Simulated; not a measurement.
Polarisabilities and homonuclear dispersion coefficients (atomic units). All-electron calculation, scalar-relativistic Kohn-Sham, LDA (Slater exchange, Perdew-Wang correlation), spin-unpolarised, spherical densities, finite nucleus; Fermi nuclear charge, rms radius of each element as measured or else 0.836 A^(1/3) + 0.57 fm. Program: a radial shooting solver on a logarithmic mesh with Libxc functionals. Response by self-consistent Sternheimer equations with the Hartree and adiabatic LDA kernel, the relativistic mass of each level held fixed and spin-orbit coupling left out. For heavy and open-shell atoms this level of theory can miss by tens of per cent. "Uncoupled" leaves out the induced potential. Quadrupole and octupole values are given only where no p, d or f shell is open.

species      configuration  alpha1 (bohr^3)  alpha1, uncoupled  alpha2 (bohr^5)  alpha3 (bohr^7)     C6     C8  recommended alpha1
Dy+          [Xe] 4f10 6s1            62.52              102.5                -                -  508.1      -                   -
Er2+             [Xe] 4f12            8.325              20.85                -                -  41.25      -                   -
No+          [Rn] 5f14 7s1            41.05              67.35            537.7             6024  336.8  18370                   -
Rb3+     [Ar] 3d10 4s2 4p4            4.961              7.885                -                -  20.29      -                   -
F             [He] 2s2 2p5            4.208              4.898                -                -  11.38      -       3.74 +/- 0.08
He                    [He]            1.658              1.808            3.580            18.64  1.865  21.46   1.38375 +/- 2e-05

Recommended values: Schwerdtfeger and Nagle, table of static dipole polarisabilities (2023 update), measured or computed.

Beside tabulated values, note that spin-unpolarised runs miss the spin-polarisation part of the exchange energy of open shells.

Run times: 6 timed runs behind this took 0.08 to 1.7 s of wall time each (median 0.83 s), on one thread (processor not recorded).
